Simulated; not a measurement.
**Which is lower?**

The two ends of one reaction step of C3H8BCl, singlet (PBE0-D4/def2-TZVP).

A:

| atom | x (Å) | y (Å) | z (Å) |
| --- | --- | --- | --- |
| B1 | -0.3810 | 0.6541 | -0.1658 |
| C2 | 0.4415 | -0.6395 | 0.1252 |
| C3 | -0.1142 | -1.6759 | 1.0875 |
| C4 | 0.1023 | 1.7720 | -1.1404 |
| H5 | -0.6290 | 1.9152 | -1.9433 |
| Cl6 | -1.9439 | 0.8945 | 0.6305 |
| H7 | 1.4346 | -0.2954 | 0.4528 |
| H8 | 0.6493 | -1.0904 | -0.8572 |
| H9 | -1.0777 | -2.0581 | 0.7439 |
| H10 | -0.2770 | -1.2478 | 2.0789 |
| H11 | 0.5630 | -2.5260 | 1.1973 |
| H12 | 1.0752 | 1.5637 | -1.5902 |
| H13 | 0.1569 | 2.7337 | -0.6193 |

B:

```xyz
13
angstrom
B -0.5714 2.2062 0.0912
C 0.4219 -1.0685 -0.2304
C -0.1850 -1.9696 0.8297
C 0.1627 2.6183 -1.0000
H -0.3507 -0.5921 -0.8403
Cl -1.4798 1.7435 1.4271
H 1.0317 -0.2790 0.2173
H 1.0686 -1.6290 -0.9098
H -0.7897 -2.7610 0.3808
H -0.8315 -1.4082 1.5086
H 0.5881 -2.4488 1.4349
H 0.7660 1.9344 -1.5856
H 0.1693 3.6537 -1.3236
```

Program: an electronic-structure code. Basis: def2-TZVPP. Cores are frozen in the correlated methods. B3LYP uses VWN-RPA correlation.

Problem. Which structure is lower at CCSD(T), and by how much? (An estimate is asked for; the value comes from the calculation.)

Solution. By the calculation: A, by 2.291 eV (electronic energy, against the other). By their contacts, A is C₃H₈BCl ([CH3][CH2][B]([CH3])[Cl]) and B is a complex of CH₂BCl ([CH2][B][Cl]) + C₂H₆ (CC).

All methods give the same order:

| method | E(B) − E(A) (eV) |
| --- | --- |
| SPW92 | 2.533 |
| PBE-D4 | 2.249 |
| BLYP-D4 | 2.048 |
| r2SCAN-D4 | 2.318 |
| B97M-V | 2.244 |
| PBE0-D4 | 2.403 |
| B3LYP-D4 | 2.191 |
| r2SCAN0-D4 | 2.428 |
| BHLYP-D4 | 2.347 |
| CAM-B3LYP-D4 | 2.301 |
| wB97X-V | 2.411 |
| wB97M-V | 2.320 |
| B2PLYP | 2.220 |
| PBE-QIDH | 2.486 |
| RPA on PBE | 2.211 |
| HF | 2.260 |
| MP2 | 2.371 |
| CCSD | 2.309 |
| CCSD(T) | 2.291 |

The T1 diagnostic stays at or below 0.011.

Labels in which every atom is bracketed show which atoms are joined, not bond orders.

For scale, one of the runs: CCSD(T)/def2-TZVPP, 278 basis functions, launched by `dft run in.yaml --threads 8 --pin off --events-out ev --progress --plain --max-ram 19148MiB`. Time: 36 s of wall clock on 8 CPU threads of an AMD EPYC 9R45; the host was shared. Peak host memory: 7.9 GiB.
